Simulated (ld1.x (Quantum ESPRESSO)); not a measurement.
Logarithmic derivatives: californium, PAW

* Element: californium (Cf)
* Generator: ld1.x (Quantum ESPRESSO) 7.5
* Type: PAW
* Functional: PBE
* Relativity: fully relativistic
* Frozen core: [Xe] 4f14 5d10 5f9
* Valence charge: 11
* Reference configuration: 6s2 6p6 6d1 7s1 7p0 (charge +1)
* Partial waves: 6s (bound): rcut 1.85, rcutus 2.00 bohr; 7s (bound): rcut 1.85, rcutus 2.00 bohr; 6p (bound): rcut 2.10, rcutus 2.85 bohr; 7p (bound, empty): rcut 2.10, rcutus 2.85 bohr; 6d (bound): rcut 3.00, rcutus 3.55 bohr; 6d channel at 0.2 Ry: rcut 3.00, rcutus 3.55 bohr
* Local potential: all-electron potential smoothed inside 2.25 bohr (lloc = -1)
* Core correction: Bessel-smoothed model core inside 1.45 bohr
* Augmentation charge: BG, radius 1.75 bohr

Open shells are filled in proportion to 2j + 1 (rel_dist='average').

The phase is arctan(r·u′/u) with u = r·R(r), unwrapped; energies in Ry, scanned from -7 to 5 Ry. A pole is an energy at which the radial function vanishes at the test radius. The pseudo phase is shifted by a multiple of π to meet the all-electron one at the reference energy, and phase errors are pseudo minus all-electron; the curves can meet again beyond the range given. Levels narrower than the energy grid can be missing from the lists of poles.

Q: For each channel, where are the poles, and over which energies does the pseudopotential scatter like the atom?

A:

| channel | radius (bohr) | reference energy (Ry) | poles, all-electron | poles, pseudo | unbroken range about the reference energy with phases within 0.05 rad | phase error 1 Ry above the reference energy (rad) |
| --- | --- | --- | --- | --- | --- | --- |
| s | 3.84 | -0.75 | -0.05, 4.14 | -0.05, 4.22 | below 1.7 | +0.000 |
| p1/2 | 3.84 | -0.47 | -3.23, 0.64 | -3.23, 0.60, 3.56 | below 1.5 | -0.006 |
| p3/2 | 3.84 | -0.39 | -2.22, 1.20 | -2.22, 1.16 | below 2.5 | -0.004 |
| d3/2 | 3.84 | -0.60 | -0.35, 2.70 | -1.14, -0.36, 1.73 | -0.7 to 0.6 | -0.006 |
| d5/2 | 3.84 | -0.55 | -0.25, 2.86 | -2.83, -0.26, 2.15 | -2.6 to 0.7 | -0.003 |

The ghost test of this file was not conclusive.

Phases in the p3/2 channel:

```tsv
E (Ry)	all-electron	pseudo
-7.00	1.466	1.466
-6.48	1.462	1.462
-5.96	1.456	1.456
-5.44	1.450	1.451
-4.92	1.442	1.441
-4.40	1.433	1.433
-3.88	1.421	1.421
-3.36	1.405	1.405
-2.84	1.380	1.379
-2.32	1.193	1.193
-1.80	-1.788	-1.788
-1.28	-1.870	-1.871
-0.76	-2.059	-2.059
-0.24	-3.105	-3.106
0.28	-4.407	-4.410
0.80	-4.636	-4.640
1.32	-4.731	-4.738
1.84	-4.805	-4.818
2.36	-4.899	-4.936
2.88	-5.133	-5.338
3.40	-6.695	-7.240
3.92	-7.571	-7.647
4.44	-7.724	-7.752
4.96	-7.788	-7.803
```

Cost: the calculation behind this needed 2.3 s of wall time on one thread (processor not recorded).
